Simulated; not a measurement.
Reactions of `CO[Si](C)(N)Cl`.

Calculated with an electronic-structure code (gas phase, PBE0-D4/def2-TZVP geometries, no zero-point term in ΔE). CCSD(T)/CBS adds triple-zeta CCSD(T) − MP2 to the extrapolated MP2 energy (def2 sets, frozen cores). This one scheme is used for every species. Functionals use def2-TZVPP. For Br, Ge outer-core shells are correlated without core-valence functions, which leaves a few kJ/mol of doubt a bond. Scalar relativity is left out up to krypton. One conformer a species, not always the lowest.

| reaction | CCSD(T)/CBS(def2) (kcal/mol) |
| --- | --- |
| `CO[Si](C)(N)Cl` + H–F → `C[Si](N)(F)Cl` + CH₃OH | -8.5 |
| `CO[Si](C)(N)Cl` + `[F][Ge]([SH])([Cl])[Cl]` → `CO[Si](C)(N)F` + `[SH][Ge]([Cl])([Cl])[Cl]` | -13.1 |
| `CO[Si](C)(N)Cl` + HBr → `CO[Si](C)(N)Br` + HCl | 0.5 |
| `CO[Si](C)(N)Cl` + `C=C` → `C=C[Si](N)(Cl)OC` + CH₄ | ? |

(1) Fill in the missing values. (An estimate is asked.)

Largest T1 diagnostic: 0.011, for `C=C[Si](N)(Cl)OC`.

## Answers

(1) Computed: `CO[Si](C)(N)Cl` + `C=C` → `C=C[Si](N)(Cl)OC` + CH₄: -0.8 kcal/mol.

Wall times of runs on species here: PBE0-D4/def2-TZVP relaxation (13 runs), 0.65 to 64 s each. They ran on 2 to 4 threads of AMD EPYC 7R13 or Arm Neoverse V1 (where recorded), plus one NVIDIA H100 GPU for 4 of the runs. Some shared hosts and GPUs; development build.
